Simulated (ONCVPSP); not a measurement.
# Md, ONCV: configuration errors across variants

```json
{"Element": "Md", "Generator": "ONCVPSP 4.0.1", "Type": "optimised norm-conserving Vanderbilt (ONCV)", "Functional": "PBE", "Relativity": "scalar-relativistic", "Frozen core": "[Xe] 4f14 5d10", "Valence charge": "23", "Reference configuration": "5f13 6s2 6p6 (charge +2)", "Partial waves": "6s: rc 2.05 bohr, ncon 3, nbas 8, qcut 7 1/bohr, 2 projectors, debl 2.7 Ha; 6p: rc 1.50 bohr, ncon 3, nbas 8, qcut 4.9 1/bohr, 1 projector; d scattering state at 0.18 Ha: rc 1.80 bohr, ncon 4, nbas 9, qcut 6.2 1/bohr, 2 projectors, debl 3.4 Ha; 5f: rc 0.95 bohr, ncon 4, nbas 8, qcut 10.6 1/bohr, 2 projectors, debl 1.8 Ha", "Local potential": "polynomial inside 0.90 bohr (lpopt 5, dvloc0 6 Ha)", "Core correction": "Teter function, fcfact 5.75, rcfact 1.7"}
```

In the s channel the program set the typed energies aside and used -2.832, 0.050 Ha. In the d channel the program set the typed energies aside and used 0.050, 3.450 Ha.

All-electron excitation energies from the reference (eV): (1) 5f13 6s2 6p6 7s2 -19.594; (2) 5f13 6s2 6p6 7s1 -12.785; (3) 5f12 6s2 6p6 27.955.

2 further variants failed, have other tests or another functional or relativity, and are left out.

A true bound ghost makes a file unfit for plane-wave use even where its test errors are small: the radial tests pick states by their node count and pass the ghost by.

Errors AE − PS in meV (a dash: test not solved or not reliable):

| change | (1) | (2) | (3) | bound ghosts | GHOST(+) flags above zero |
| --- | --- | --- | --- | --- | --- |
| base | +8.2 | +7.0 | +16 | s, p | d, f |
| d: rc 1.48 | +8.2 | +7.0 | +16 | s, p | d, f |
| core correction Teter function, fcfact 5.75, rcfact 1.9 | -26 | -6.8 | -19 | s, p | d, f |
| local potential polynomial inside 0.70 bohr (lpopt 2, dvloc0 0 Ha) | +8.4 | +7.0 | +23 | s, p | d, f |
| all radii but the core radius scaled by about 1.31 (s 2.68, p 1.96, d 2.36, f 1.24 bohr); local potential polynomial inside 1.18 bohr (lpopt 5, dvloc0 6 Ha) | +29 | +20 | +140 | none | s |
| core correction none | +17 | +11 | +44 | s, p | d, f |
| local potential polynomial inside 0.90 bohr (lpopt 5, dvloc0 9.5 Ha) | +8.1 | +6.9 | +4.8 | s, p | d, f |

Task: Give the same row for: s: qcut 7.2.

Result: +8.0, +6.9, +15; bound ghosts: s, p; GHOST(+) flags above zero: d, f.

Cost: 8 timed runs behind this needed 7.7 to 9.6 s of wall time each (median 8.7 s), on one thread (processor not recorded).
